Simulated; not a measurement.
Computed with an electronic-structure code on PBE0-D4/def2-TZVP structures; ΔE is electronic, products minus reactants. CCSD(T)/CBS adds triple-zeta CCSD(T) − MP2 to the extrapolated MP2 energy (def2 sets, frozen cores). This one scheme is used for every species. Functionals use def2-TZVPP. def2 core potentials past Kr. For Sb outer-core shells are correlated without core-valence functions, which leaves a few kJ/mol of doubt a bond. Each species was taken in one conformer, which may not be the lowest.

`[SiH3][SbH][SiH3]` + `N=CO` → `O/C=N/[SiH3]` + `[SiH3][SbH2]`  (cleavage of the Si–Sb bond)

Problem. Is it downhill or uphill in electronic energy at CCSD(T)/CBS, and by how much? (An estimate is asked.)

Solution. Computed: Downhill: ΔE = -3.1 kJ/mol.

Problem. What do these levels give: r2SCAN-D4, r2SCAN0-D4, CAM-B3LYP-D4, revPBE, BLYP, r2SCAN0, CCSD/def2-SVP, HF/def2-TZVPP, MP2/def2-TZVPP, SCS-MP2/def2-TZVPP, MP2/def2-QZVPP, SCS-MP2/def2-QZVPP? (Estimate.)

Solution. The program gave: r2SCAN-D4 -6.4, r2SCAN0-D4 -5.4, CAM-B3LYP-D4 -15.7, revPBE 1.2, BLYP -13.8, r2SCAN0 -6.4, CCSD/def2-SVP -5.9, HF/def2-TZVPP -25.2, MP2/def2-TZVPP -7.2, SCS-MP2/def2-TZVPP -12.5, MP2/def2-QZVPP -4.4, SCS-MP2/def2-QZVPP -10.0 kJ/mol.

Largest T1 diagnostic among the species: 0.014.

In def2-TZVPP, CCSD(T) changes the Hartree–Fock value by +16.8 kJ/mol (the triples alone add +2.1 kJ/mol) and MP2 changes it by +18.0 kJ/mol. Leaving LDA and LC-ωPBE aside and taking each functional with its dispersion term where it has one, the values, not all of them listed here, spread over 21.2 kJ/mol, from B97M-V to PBE-D4. LDA lies −3.8 kJ/mol from PBE without D4.

Wall-clock times of runs on species here (6 to 10 atoms): PBE-D4/def2-TZVPP single point (4 runs), 0.9 to 2.9 s each on 2 to 4 threads; CCSD(T)/def2-QZVPP single point (2 runs), 6.5 s to 9.2 min each on 2 threads, plus one NVIDIA H100 GPU for one of the runs. They ran on Arm Neoverse V1 or Arm Neoverse V2 (where recorded). Some hosts and some GPUs were shared, and the program was a development build.
